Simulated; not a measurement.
Th3+, 87 electrons, occupied as [Rn] 5f1. Calculated with a radial shooting solver on a logarithmic mesh with Libxc functionals: scalar-relativistic Kohn-Sham, HCTH/407, spin-polarised, spherical densities, finite nucleus; open shells are filled with parallel spins first (spin-orbit coupling, left out, can overturn this in heavy ions); Fermi nuclear charge, rms radius 5.7848 fm.

Local quantities along the radius. ELF = 1/(1 + alpha^2) is the electron localisation function; alpha = (tau - tau_W)/tau_unif compares the Pauli kinetic energy density with that of the uniform gas (summed over spins); s = |grad rho|/(2 (3 pi^2)^(1/3) rho^(4/3)) is the reduced gradient. tau is taken from the large components.

r (bohr),ELF,alpha,s
0.00116,0.999,0.02281,0.8668
0.001559,0.999,0.02664,0.7685
0.002096,0.999,0.03258,0.7003
0.002796,0.998,0.04194,0.6592
0.003759,0.997,0.05853,0.6410
0.005054,0.992,0.08976,0.6464
0.006795,0.977,0.1544,0.6746
0.009136,0.917,0.3011,0.7184
0.01219,0.719,0.6254,0.7428
0.01638,0.415,1.188,0.6547
0.02203,0.349,1.366,0.4167
0.02961,0.562,0.8831,0.2816
0.03982,0.738,0.5957,0.3427
0.0531,0.651,0.7318,0.4574
0.0714,0.372,1.300,0.4052
0.09599,0.485,1.031,0.2067
0.1291,0.707,0.6442,0.3129
0.1721,0.473,1.056,0.4669
0.2314,0.360,1.333,0.1936
0.3111,0.703,0.6504,0.2492
0.4183,0.570,0.8693,0.5130
0.5624,0.323,1.447,0.4209
0.7501,0.638,0.7529,0.3724
1.009,0.497,1.007,0.5985
1.356,0.392,1.246,0.5455
1.823,0.683,0.6806,0.6852
2.451,0.597,0.8211,1.403
3.269,0.141,2.469,3.193
4.395,0.003,18.75,10.27
5.909,0.000,321.8,42.00

On this mesh the ELF has minima near r = 0.019, 0.082, 0.20, 0.56, 1.2 bohr, which separate the shells, and maxima near 0.040 (0.74), 0.13 (0.71), 0.36 (0.70), 0.75 (0.64), 2.1 (0.70).

Self-consistent cycle (total energy in hartree, residual of the potential): 1: -26424.44045, 2e+01; 2: -26442.49946, 1e+01; 3: -26446.36953, 1e+00; 4: -26446.03558, 5e-01; 5: -26446.06270, 1e-01; 6: -26446.07110, 2e-02; 7: -26446.07135, 2e-03; 8: -26446.07136, 4e-05; 9: -26446.07136, 6e-05; 10: -26446.07136, 3e-05; 11: -26446.07136, 2e-06; 12: -26446.07136, 3e-07; 13: -26446.07136, 1e-07; 14: -26446.07136, 7e-08; 15: -26446.07136, 4e-08; 16: -26446.07136, 3e-09.

Cost: the run behind this took 0.45 s on one thread of Arm Neoverse N1. The host was shared with other jobs, which can slow a run.
